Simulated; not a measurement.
Molecule: C2H6FGe, net charge 0, doublet state. It need not be the lowest isomer of its formula. 
Coordinates optimised at B3LYP-D3(BJ)/def2-TZVP:
```xyz
10

C      1.5511    -0.9659    -0.4145
Ge     0.0654     0.1207     0.3138
C     -1.6823    -0.8013     0.1960
F     -0.0840     1.4619    -0.8388
H      1.6832    -1.8671     0.1839
H      2.4754    -0.3919    -0.4160
H      1.2931    -1.2396    -1.4396
H     -2.4828    -0.1395     0.5201
H     -1.6754    -1.6961     0.8180
H     -1.8430    -1.0800    -0.8475
```
Charge 0, spin multiplicity 2.

Computed values are from the program. Correlated levels leave the core frozen unless marked. UHF or UKS for open shells. Spin-orbit coupling is left out. The frozen core is the preceding noble-gas configuration, with the filled d and f shells of earlier blocks. No relativistic terms. CBS marks a two-point X^-3 extrapolation of the correlation energy; Hartree-Fock from the larger set.

- atomisation energy De = 854.3 kcal/mol at CCSD(T)/CBS(cc-pVTZ,cc-pVQZ)
- total energy = -2255.0407 Eh at CCSD(T)/CBS(cc-pVTZ,cc-pVQZ)
- dipole moment = 2.61 D at CCSD(T)/aug-cc-pVDZ
- T1 diagnostic = 0.013 at CCSD/cc-pVQZ
